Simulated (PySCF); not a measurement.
**Dipole polarisabilities along the alkaline earths, charge +1**

Calculated with PySCF 2.14 for the ground configurations, without spin-orbit coupling: coupled response for Hartree-Fock and DFT. Mean α in bohr³, C₆ of like pairs in atomic units.

| species | α UHF | α PBE | α PBE0 | C₆ UHF | C₆ PBE | C₆ PBE0 |
| --- | --- | --- | --- | --- | --- | --- |
| Be⁺ [He] 2s1 (aug-cc-pVDZ-DK, spin-free X2C) | 25.30 | 22.04 | 22.69 | 72.89 | 59.40 | 61.98 |
| Mg⁺ [Ne] 3s1 (aug-cc-pVDZ-DK, spin-free X2C) | 38.71 | 34.23 | 35.59 | 178.5 | 148.2 | 157.1 |
| Ca⁺ [Ar] 4s1 (aug-cc-pVDZ-X2C, spin-free X2C) | 97.01 | 82.28 | 87.23 | 772.0 | 609.0 | 661.9 |
| Sr⁺ [Kr] 5s1 (aug-cc-pVDZ-X2C, spin-free X2C) | 119.3 | 97.80 | 104.2 | 1129 | 857.3 | 935.6 |
| Ba⁺ [Xe] 6s1 (aug-cc-pVDZ-X2C, spin-free X2C) | 171.8 | 137.7 | 147.9 | 2049 | 1527 | 1679 |
| Ra⁺ [Rn] 7s1 (aug-cc-pVDZ-X2C, spin-free X2C) | 143.0 | 114.2 | 121.1 | 1729 | 1314 | 1412 |

The values depend on the diffuse functions of the basis.
